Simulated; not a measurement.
Calculated with an electronic-structure code (gas phase, PBE0-D4/def2-TZVP geometries, no zero-point term in ΔE). CCSD(T)/CBS is the MP2 limit (def2-TZVPP, def2-QZVPP) plus CCSD(T) − MP2 in def2-TZVPP, frozen cores. This one scheme is used for every species. Functionals use def2-TZVPP. Each species was taken in one conformer, which may not be the lowest.

Consider the substitution at a C–N bond: `O=CNCF` + `N[SiH2][SiH3]` → `FCN[SiH2][SiH3]` + `NC=O`.

`O=CNCF`:

Cartesian coordinates in Å:
```
O 1.476 0.953 0.947
C 0.883 1.037 -0.096
N -0.066 0.156 -0.530
C -0.544 -0.903 0.276
F -1.697 -0.539 0.948
H 1.068 1.842 -0.831
H -0.545 0.367 -1.389
H 0.218 -1.145 1.016
H -0.793 -1.768 -0.341
```

`N[SiH2][SiH3]`:

Z-matrix (Å, degrees):
```
Si
Si 1 2.341
N 1 1.724 2 108.6
H 1 1.497 2 108.1 3 -126.1
H 1 1.488 2 110.7 3 117.7
H 2 1.489 1 110.3 3 173.7
H 2 1.491 1 110.1 3 54.6
H 2 1.488 1 111.4 3 -65.4
H 3 1.008 1 119.6 2 167.4
H 3 1.007 1 119.6 2 -50.6
```

`FCN[SiH2][SiH3]`:

```xyz
13

F    -1.424   -1.657    0.173
C    -1.903   -0.422   -0.298
N    -1.204    0.670    0.239
Si    0.424    1.060   -0.246
Si    2.025   -0.559    0.322
H    -2.961   -0.390   -0.030
H    -1.789   -0.451   -1.385
H    -1.466    0.887    1.189
H     0.751    2.354    0.411
H     0.404    1.239   -1.725
H     3.393   -0.058    0.008
H     1.794   -1.816   -0.439
H     1.956   -0.856    1.779
```

`NC=O`:

```xyz
6

N     0.265   -0.015    0.639
C    -0.250    0.010   -0.610
O    -0.035   -0.816   -1.462
H     0.878   -0.767    0.904
H     0.049    0.703    1.305
H    -0.906    0.885   -0.777
```

Question: Is it downhill or uphill in electronic energy at CCSD(T)/CBS, and by how much? (Estimate.)

Answer: the program gave: Nearly level: ΔE = -1.9 kJ/mol.

Question: What do these levels give: PBE0-D4, B2PLYP, r2SCAN, HF/def2-TZVPP, MP2/def2-TZVPP, CCSD/def2-TZVPP, CCSD(T)/def2-TZVPP, HF/def2-QZVPP, SCS-MP2/def2-QZVPP, HF/CBS(def2), MP2/CBS(def2), CCSD/CBS(def2)? (An estimate is asked.)

Answer: The calculation gave: PBE0-D4 -4.9, B2PLYP -3.1, r2SCAN -4.7, HF/def2-TZVPP 1.0, MP2/def2-TZVPP -2.1, CCSD/def2-TZVPP -1.1, CCSD(T)/def2-TZVPP -1.8, HF/def2-QZVPP 1.3, SCS-MP2/def2-QZVPP -1.5, HF/CBS(def2) 1.3, MP2/CBS(def2) -2.3, CCSD/CBS(def2) -1.2 kJ/mol.

Largest T1 diagnostic among the species: 0.016.

Wall times of runs on species here (6 to 13 atoms): PBE0-D4/def2-TZVPP single point (4 runs), 0.3 to 7.5 s each on 2 to 4 threads; CCSD(T)/def2-QZVPP single point, 20 s on one NVIDIA H100 GPU, with 2 threads; MP2/def2-QZVPP single point (2 runs), 20 to 37 s each on 2 to 4 threads; PBE0-D4/def2-TZVP relaxation (4 runs), 1.9 to 89 s each on 2 to 4 threads; CCSD(T)/def2-TZVPP single point (4 runs), 1.8 s to 5.8 min each on 2 to 4 threads, plus one NVIDIA H100 GPU for one of the runs; PBE0-D4/def2-TZVP vibrational analysis (2 runs), 7 s to 2 min each on 2 to 4 threads. They ran on various AMD EPYC and Arm Neoverse processors (where recorded). Some hosts and some GPUs were shared, and the program was a development build.
